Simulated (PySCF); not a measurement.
SnCl(OMe)3, C₃H₉ClO₃Sn.
Cartesian coordinates in Å at the PBE0-D3(BJ)/def2-SVP level; atoms count from 1:
```xyz
17
C3H9ClO3Sn angstrom
Sn     0.013   -0.026    0.040
Cl     0.113   -0.004    2.384
O      1.828   -0.195   -0.676
C      2.712   -1.173   -0.182
H      2.785   -1.167    0.921
H      3.714   -0.954   -0.586
H      2.431   -2.192   -0.505
O     -0.804    1.643   -0.581
C     -0.347    2.891   -0.118
H     -0.307    2.950    0.986
H     -1.056    3.659   -0.468
H      0.652    3.145   -0.515
O     -1.072   -1.543   -0.559
C     -2.394   -1.708   -0.106
H     -2.468   -1.734    0.996
H     -2.760   -2.675   -0.490
H     -3.069   -0.918   -0.481
```

Theory: PBE0-D3(BJ)/def2-SVP geometry optimisation, gas phase, def2 core potentials past Kr (PySCF).

Task: Which atoms are bound to Sn1, and at what distances?

Result: 4 atoms: O13 1.959 Å, O8 1.959 Å, O3 1.959 Å, Cl2 2.346 Å. The nearest atom not counted as bound is C14, at 2.94 Å (others tie with it).

Task: List the angles at Sn1.

Result: 
```csv
angle,degrees,distance of the outer atoms (Å)
O3–Sn1–O8,110.2,3.21
Cl2–Sn1–O13,109.7,3.53
O3–Sn1–O13,109.5,3.20
O8–Sn1–O13,109.4,3.20
Cl2–Sn1–O3,109.1,3.51
Cl2–Sn1–O8,109.1,3.51
```

Task: What is the shape at Sn1?

Result: Tetrahedral: angles from 109.1° to 110.2°; τ4 = (360° − α − β)/141° = 0.99 with α and β the two widest (0 for a square, 1 for a tetrahedron).

Task: What are the other bond lengths?

Result: O3–C4, O8–C9, O13–C14 1.408 Å; C4–H5 and 8 like bonds 1.104 Å.

Task: Give some angles away from the centre.

Result: Sn1–O3–C4 120.9°.

Point group: near C3, missed by 0.16 Å at most; the miss may be what the optimiser left on a soft mode. Charge 0, singlet. Stationary, but not proved a minimum.

One conformer stands for the species.

Run time: the PBE0-D3(BJ)/def2-SVP geometry optimisation behind this (17 atoms in its input) needed 5.1 min of wall time on one thread of Arm Neoverse V1, with a peak memory of 0.71 GiB. The host was shared, so the time is rough.
